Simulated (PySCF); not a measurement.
Molecule: SMILES Clc1ccn[se]1, C$_{3}$H$_{2}$ClNSe.

Geometry:
```tsv
atom	x (Å)	y (Å)	z (Å)
Cl1	3.346	0.022	0.049
C2	1.651	0.200	-0.013
C3	0.724	-0.805	-0.064
C4	-0.607	-0.291	-0.105
N5	-0.808	1.000	-0.092
Se6	0.785	1.848	-0.020
H7	0.981	-1.865	-0.071
H8	-1.489	-0.942	-0.148
```

Geometry PBE0-D3(BJ)/def2-SVP throughout; GIAO in PySCF 2.14, gas phase, one conformer, non-relativistic; equivalent atoms averaged; functional PBE0.

Problem. How do the shifts δ (against HCl, TMS, NH3, Me2Se at the same level) depend on the basis set? (ppm; last column core-seconds on shared hosts with different chips, so compare them loosely)

Solution. 
```
  basis set  functions    Cl1     C2     C4     C3     N5     Se6    H8    H7  core-s
     STO-3G         49   95.9  141.6  125.5  105.4  295.9   469.1  8.68  6.56     5.5
   pcSseg-0         78  195.8  186.8  173.3  132.4  425.9  1148.7  8.88  6.93     8.4
      6-31G         80  155.0  170.2  153.8  120.3  368.0   986.9  8.85  7.16      11
     6-31G*        110  167.5  165.4  150.7  118.1  339.1   985.7  8.30  6.63      15
    cc-pVDZ        111  192.2  174.2  155.7  122.4  364.1   973.7  8.35  6.69      14
   def2-SVP        116  191.3  173.1  154.9  120.3  362.6  1022.9  8.14  6.67      13
   pcSseg-1        143  217.3  177.8  164.6  129.0  385.5  1095.4  8.52  6.91      15
aug-cc-pVDZ        173  206.9  173.5  156.5  120.9  356.5   937.4  8.70  6.98      25
  def2-TZVP        221  231.8  180.0  164.5  128.0  380.0  1045.6  8.62  6.98      34
    cc-pVTZ        225  212.8  177.5  163.1  127.4  377.7  1016.3  8.54  6.94      38
   pcSseg-2        278  226.4  185.0  169.4  132.4  386.7  1090.6  8.58  7.01      43
```

Problem. Which nucleus moves most, in ppm?

Solution. Se6 (selenium bonded to C, N, in a 5-membered ring): from 469.1 ppm with STO-3G to 1148.7 ppm with pcSseg-0. The smallest spread is 0.59 ppm, at H7. Proton shifts span only some 12 ppm, so a few tenths of a ppm matter as much there as several ppm in carbon.

Problem. Taking the largest basis, pcSseg-2 (278 functions), as the yardstick, rank the others by their worst heavy-atom deviation.

Solution. pcSseg-1 9.2 ppm (143 functions), def2-TZVP 45.0 ppm (221 functions), pcSseg-0 58.1 ppm (78 functions), def2-SVP 67.7 ppm (116 functions), cc-pVTZ 74.3 ppm (225 functions), 6-31G 103.7 ppm (80 functions), 6-31G* 104.9 ppm (110 functions), cc-pVDZ 116.9 ppm (111 functions), aug-cc-pVDZ 153.2 ppm (173 functions), STO-3G 621.5 ppm (49 functions).

Relativistic effects, spin–orbit coupling among them, are left out; they matter for Se and for the light atoms bonded to it.

A small basis that lands close on one nucleus may do so by chance; judge by the trend and by all nuclei.
